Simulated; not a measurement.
Which method gave which barrier?

Saddle point of CH6ClFGe, singlet (CH₅ClGe ([CH3][GeH2][Cl]) + HF → CH₅FGe ([CH3][GeH2][F]) + HCl; bonds formed: Ge1–F7, Cl2–H6; bonds broken: Ge1–Cl2, H6–F7), PBE0-D4/def2-TZVP structure:

| atom | x (Å) | y (Å) | z (Å) |
| --- | --- | --- | --- |
| Ge1 | -0.6993 | 0.2044 | -0.3019 |
| Cl2 | 1.0205 | -1.1836 | -1.6602 |
| H3 | -1.7213 | -0.6815 | -1.0185 |
| H4 | -1.3287 | 1.6024 | -0.1215 |
| C5 | 0.1326 | -0.3779 | 1.3397 |
| H6 | 1.0731 | 0.4876 | -1.7530 |
| F7 | 0.6371 | 1.3723 | -1.4293 |
| H8 | -0.5060 | -0.1003 | 2.1811 |
| H9 | 0.2994 | -1.4525 | 1.3187 |
| H10 | 1.0927 | 0.1291 | 1.4448 |

Computed with an electronic-structure code (basis: def2-TZVPP, with def2-QZVPP for the basis limit); correlated methods freeze the cores. Filled d shells of the heavier atoms are correlated. The def2 sets are not built for correlating such inner shells, so the correlated values are less sure here. B3LYP uses VWN-RPA correlation. Extrapolation: Hartree–Fock as exp(−7.88 √X), correlation as X^−2.97. Four methods, as single points on the PBE0-D4 structures, gave these electronic barriers from the start structure: 106.4, 118.1, 129.2, 164.3 kJ/mol.

**Question.** The methods were, in alphabetical order, B3LYP-D4, BLYP-D4, HF, MP2. Which gave which? (A judgement: the text doesn't fix the answer.)

**Answer.** Computed: BLYP-D4 106.4; B3LYP-D4 118.1; MP2 129.2; HF 164.3 kJ/mol. For comparison, CCSD(T) at an estimated basis limit (MP2 extrapolated from triple and quadruple zeta, plus CCSD(T) − MP2 in triple zeta) gives 131.0 kJ/mol.

No T1 diagnostic of these runs exceeds 0.012.

Labels in which every atom is bracketed show which atoms are joined, not bond orders.

For scale, one of the runs: CCSD(T)/def2-TZVPP, 236 basis functions, launched by `dft run in.yaml --threads 8 --pin off --events-out ev --progress --plain --max-ram 19148MiB`. Hardware: 8 CPU threads of an Arm Neoverse V1, shared host. Wall time 99 s; peak host memory 4.4 GiB.
